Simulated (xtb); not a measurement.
GeI, charge +1, triplet, at a GFN2-xTB geometry of the parent state (a state made from the parent by changing its charge; the spin is typed, not shown lowest); GFN2-xTB (xtb).

The xtb input:
```
$ xtb mol.xyz --gfn 2 --chrg 1 --uhf 2 --json

# file mol.xyz
2

Ge    -0.00000000    -0.00000000    -1.58877700
I      0.00000000     0.00000000     0.95926159
```

What the program printed (banner, timings and long lists left out):

```
   ID    Z sym.   atoms
    1   32 Ge     1
    2   53 I      2

           -------------------------------------------------
          |                Calculation Setup                |
           -------------------------------------------------

           -------------------------------------------------
          |                 G F N 2 - x T B                 |
           -------------------------------------------------

          ...................................................
          :                      SETUP                      :
          :.................................................:
          :  # basis functions                  20          :
          :  # atomic orbitals                  18          :
          :  # shells                            6          :
          :  # electrons                        10          :
          :  max. iterations                   250          :
          :  Hamiltonian                  GFN2-xTB          :
          :  restarted?                      false          :
          :  GBSA solvation                  false          :
          :  PC potential                    false          :
          :  electronic temp.          300.0000000     K    :
          :  accuracy                    1.0000000          :
          :  -> integral cutoff          0.2500000E+02      :
          :  -> integral neglect         0.1000000E-07      :
          :  -> SCF convergence          0.1000000E-05 Eh   :
          :  -> wf. convergence          0.1000000E-03 e    :
          :  Broyden damping             0.4000000          :
          :  net charge                          1          :
          :  unpaired electrons                  2          :
          ...................................................

 iter      E             dE          RMSdq      gap      omega  full diag
   1     -4.7217592 -0.472176E+01  0.408E+01    0.00       0.0  T
   2     -4.3118090  0.409950E+00  0.344E+01    0.00       1.0  T
   3     -5.1296738 -0.817865E+00  0.148E+01    0.00       1.0  T
   4     -5.1923056 -0.626318E-01  0.187E+01    0.00       1.0  T
   5     -5.1881609  0.414474E-02  0.539E+00    0.00       1.0  T
   6     -5.1761836  0.119772E-01  0.163E+01    0.00       1.0  T
   7     -5.1933997 -0.172160E-01  0.169E+01    0.00       1.0  T
   8     -5.1943549 -0.955277E-03  0.116E+01    0.00       1.0  T
   9     -5.1952673 -0.912355E-03  0.622E+00    0.00       1.0  T
  10     -5.1956840 -0.416712E-03  0.410E+00    0.00       1.0  T
  11     -5.1958900 -0.205955E-03  0.144E+00    0.00       1.0  T
  12     -5.1959000 -0.100791E-04  0.111E+00    0.00       1.0  T
  13     -5.1959100 -0.992120E-05  0.456E-01    0.00       1.0  T
  14     -5.1959118 -0.179903E-05  0.183E-01    0.00       1.0  T
  15     -5.1959120 -0.246229E-06  0.981E-02    0.00       1.0  T
  16     -5.1959121 -0.811009E-07  0.434E-02    0.00       1.6  T
  17     -5.1959121 -0.185900E-07  0.101E-02    0.00       7.0  T
  18     -5.1959121 -0.102094E-08  0.571E-04    0.00     123.8  T
  19     -5.1959121 -0.432099E-11  0.336E-04    0.00     210.2  T

   *** convergence criteria satisfied after 19 iterations ***

 transition dipole moment (au) for excitation:           5           6
     X       Y       Z
   0.0001   0.1639   0.0000  total (au/Debye):    0.164   0.417
 dE (eV)             :    4.682
 oscillator strength :  0.43574E-02

         :::::::::::::::::::::::::::::::::::::::::::::::::::::
         ::                     SUMMARY                     ::
         :::::::::::::::::::::::::::::::::::::::::::::::::::::
         :: total energy              -5.191698925389 Eh    ::
         :: gradient norm              0.041563676220 Eh/a0 ::
         :: HOMO-LUMO gap              0.000000000011 eV    ::
         ::.................................................::
         :: SCC energy                -5.195912097779 Eh    ::
         :: -> isotropic ES            0.108446619330 Eh    ::
         :: -> anisotropic ES          0.000835761495 Eh    ::
         :: -> anisotropic XC         -0.003632830643 Eh    ::
         :: -> dispersion             -0.001040624241 Eh    ::
         :: repulsion energy           0.004213172390 Eh    ::
         :: add. restraining           0.000000000000 Eh    ::
         :: total charge               1.000000000000 e     ::
         :::::::::::::::::::::::::::::::::::::::::::::::::::::

           -------------------------------------------------
          |                Property Printout                |
           -------------------------------------------------

    * Orbital Energies and Occupations

         #    Occupation            Energy/Eh            Energy/eV
      -------------------------------------------------------------
         1        2.0000           -1.0348339             -28.1593
         2        2.0000           -0.9522620             -25.9124
         3        1.6903           -0.7330928             -19.9485
         4        1.6903           -0.7330928             -19.9485
         5        1.6195           -0.7327946             -19.9404
         6        0.5000           -0.5607518             -15.2588 (HOMO)
         7        0.5000           -0.5607518             -15.2588 (LUMO)
         8                         -0.4814785             -13.1017
         9                         -0.3532344              -9.6120
        10                         -0.3532344              -9.6120
        11                         -0.3157321              -8.5915
        12                         -0.3157321              -8.5915
        13                         -0.2991162              -8.1394
        14                         -0.2991162              -8.1394
        15                         -0.2242263              -6.1015
        16                         -0.1381531              -3.7593
        17                         -0.1381531              -3.7593
        18                          0.6321349              17.2013
      -------------------------------------------------------------
                  HL-Gap            0.0000000 Eh            0.0000 eV
             Fermi-level           -0.6465417 Eh          -17.5933 eV

     #   Z          covCN         q      C6AA      α(0)
     1  32 Ge       0.876     0.527   271.844    35.267
     2  53 I        0.876     0.473   339.072    31.788

 Mol. C6AA /au·bohr⁶  :       1206.013992
 Mol. C8AA /au·bohr⁸  :     110915.869506
 Mol. α(0) /au        :         67.054269

Wiberg/Mayer (AO) data.
largest (>0.10) Wiberg bond orders for each atom

 ---------------------------------------------------------------------------
     #   Z sym  total        # sym  WBO       # sym  WBO       # sym  WBO
 ---------------------------------------------------------------------------
     1  32 Ge   0.863 --     2 I    0.863
     2  53 I    0.863 --     1 Ge   0.863
 ---------------------------------------------------------------------------

Topologies differ in total number of bonds
Writing topology from bond orders to xtbtopo.mol

molecular dipole:
                 x           y           z       tot (Debye)
 q only:        0.000       0.000      -0.725
   full:       -0.000       0.000      -1.740       4.423
molecular quadrupole (traceless):
                xx          xy          yy          xz          yz          zz
 q only:       -3.153       0.000      -3.153       0.000       0.000       6.305
  q+dip:       -2.430       0.000      -2.430       0.000      -0.000       4.861
   full:       -1.993      -0.000      -1.993       0.000      -0.000       3.986

           -------------------------------------------------
          | TOTAL ENERGY               -5.191698925389 Eh   |
          | GRADIENT NORM               0.041563676220 Eh/α |
          | HOMO-LUMO GAP               0.000000000011 eV   |
           -------------------------------------------------

normal termination of xtb
```
